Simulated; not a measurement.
Two members of one family (Series W(CH)X3), computed with an electronic-structure code in the gas phase; def2 core potentials for W, no spin–orbit coupling. The two geometries come from different levels. Names give formal oxidation states. A dash marks a value that wasn't run or was left out as unsound. The structures are stationary points that may keep the symmetry of their start. Remarks come from the PBE and PBE0 runs and from stability tests at other levels; not every state was tested. HOMO above LUMO (over both spins in singlets and doublets, within one spin in higher multiplets; at PBE or PBE0), or a gap under 0.15 eV within one spin, warns that the state may not be the lowest or that an electron is smeared out.

First: W(CH)Cl3 (singlet, charge 0, PBE-D4/def2-SVP geometry).

Cartesian coordinates in Å:
```
W -0.011 0.180 0.461
C 0.028 -0.458 -1.170
H 0.053 -0.858 -2.196
Cl -2.003 1.291 0.564
Cl 1.829 1.526 0.564
Cl 0.103 -1.682 1.777
```

| level | HOMO (eV) | LUMO (eV) | gap (eV) | vertical IE (eV) | vertical triplet (eV) |
| --- | --- | --- | --- | --- | --- |
| PBE-D4/def2-TZVP | -6.53 | -3.85 | 2.68 | 9.34 | 2.54 |
| B3LYP-D4/def2-TZVP | -7.51 | -3.26 | 4.25 | – | – |
| PBE0-D4/def2-SVP | -7.81 | -3.02 | 4.78 | – | – |
| PBE0-D4/def2-TZVP | -7.77 | -3.08 | 4.70 | 9.62 | 2.41 |
| PBE0-D4/def2-TZVPD | -7.79 | -3.11 | 4.68 | – | – |

Metal–donor distances: 1 × C 1.75 Å, 3 × Cl 2.28 Å. Remarks: restricted SCF unstable in HF, gap within one spin near zero at PBE or PBE0 (+1 doublet).

Second: W(CH)F3 (singlet, charge 0, r2SCAN-D4/def2-SVP geometry).

Cartesian coordinates in Å:
```
W -0.440 0.305 0.041
C 0.987 -0.686 -0.093
H 1.882 -1.309 -0.178
F -0.258 1.136 1.707
F -1.851 -0.917 -0.060
F -0.320 1.469 -1.418
```

Question: What does the change do? Estimate second minus first.

Answer: 
```json
{"level": "PBE-D4/def2-TZVP", "Δ HOMO (eV)": "0.00", "Δ LUMO (eV)": "0.95", "Δ gap (eV)": "0.94", "Δ vertical IE (eV)": "0.63", "Δ vertical triplet (eV)": "0.78"}
{"level": "B3LYP-D4/def2-TZVP", "Δ HOMO (eV)": "-0.12", "Δ LUMO (eV)": "0.97", "Δ gap (eV)": "1.09", "Δ vertical IE (eV)": "–", "Δ vertical triplet (eV)": "–"}
{"level": "PBE0-D4/def2-SVP", "Δ HOMO (eV)": "-0.08", "Δ LUMO (eV)": "1.08", "Δ gap (eV)": "1.17", "Δ vertical IE (eV)": "–", "Δ vertical triplet (eV)": "–"}
{"level": "PBE0-D4/def2-TZVP", "Δ HOMO (eV)": "-0.09", "Δ LUMO (eV)": "1.08", "Δ gap (eV)": "1.17", "Δ vertical IE (eV)": "0.57", "Δ vertical triplet (eV)": "0.70"}
{"level": "PBE0-D4/def2-TZVPD", "Δ HOMO (eV)": "-0.09", "Δ LUMO (eV)": "1.08", "Δ gap (eV)": "1.17", "Δ vertical IE (eV)": "–", "Δ vertical triplet (eV)": "–"}
```

Metal–donor distances: 1 × C 1.74 Å, 3 × F 1.87 Å. Remarks: restricted SCF unstable in HF.

Wall time of the runs with 6 atoms in the input: PBE0-D4/def2-SVP single point (2 runs), 0.5 to 1.8 s each; B3LYP-D4/def2-TZVP single point (2 runs), 0.9 to 3.3 s each; PBE-D4/def2-TZVP single point (6 runs), 0.7 to 11 s each; PBE0-D4/def2-TZVPD single point (4 runs), 1.3 to 26 s each; r2SCAN-D4/def2-SVP relaxation, 7.5 s; PBE-D4/def2-SVP relaxation, 8 s; PBE0-D4/def2-TZVP single point (6 runs), 0.9 to 65 s each. They ran on 4 threads of Arm Neoverse V2 or Intel Xeon Platinum 8581C. Launch command: `dft run in.yaml --threads 4 --pin off --events-out ev --progress --plain --max-ram 3916MiB`. The times give a sense of scale, and aren't a controlled comparison. The hosts were shared with other jobs. The program was a development build.
